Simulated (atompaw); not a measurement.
**LDA (PW92) PAW (atompaw) dataset for einsteinium, scalar-relativistic all-electron reference.**

```
Element                 : Es (Z = 99)
Generator               : atompaw 4.2.0.5
Type                    : PAW
Functional              : LDA (PW92)
Relativity              : scalar-relativistic
Frozen core             : [Rn] 5f10
Valence charge          : 3
Reference configuration : 6d1.5 7s1.5 7p0
Partial waves           : 7s (bound): rc 2.80 bohr; 7s channel at 1.7 Ry: rc 2.80 bohr; 7p (bound, empty): rc 3.00 bohr; 7p channel at 1.6 Ry: rc 3.00 bohr; 6d (bound): rc 3.00 bohr; 6d channel at 0.8 Ry: rc 3.00 bohr
Local potential         : bessel scheme, radius 2.00 bohr
Core correction         : smooth core density matched at 2.20 bohr
Augmentation charge     : besselshape compensation charge, radius 2.50 bohr; PAW radius 3.00 bohr; waves and projectors: custom polynom2 7 10 vanderbiltortho
```

Results:

* Cutoffs needed: 10 Ry and 21 Ry (the cutoffs (Ry, on a coarse ladder) from which the occupation-weighted sum of valence levels, in a spherical-Bessel basis at the reference potential, stays within 10 and 1 mRy of its value at 400 Ry)
* Ghost test: ghost state, extra bound levels that the all-electron valence spectrum of the same l lacks: p at -12.1 eV; a true bound ghost makes a file unfit for plane-wave use (spherical-Bessel basis up to 400 Ry, 20 bohr box)
* Lowest eigenvalue of the overlap operator: 0.36 (s channel)
* Overlap eigenvalues printed by atompaw (projector basis): 0.000263, 0.0874, 0.631, 54.9, 650, 2.87e+03
* Share of each valence orbital outside the PAW sphere: 7s 66 %, 7p 94 %, 6d 47 %

Generation and tests took about 14 s on one core of a shared server CPU.
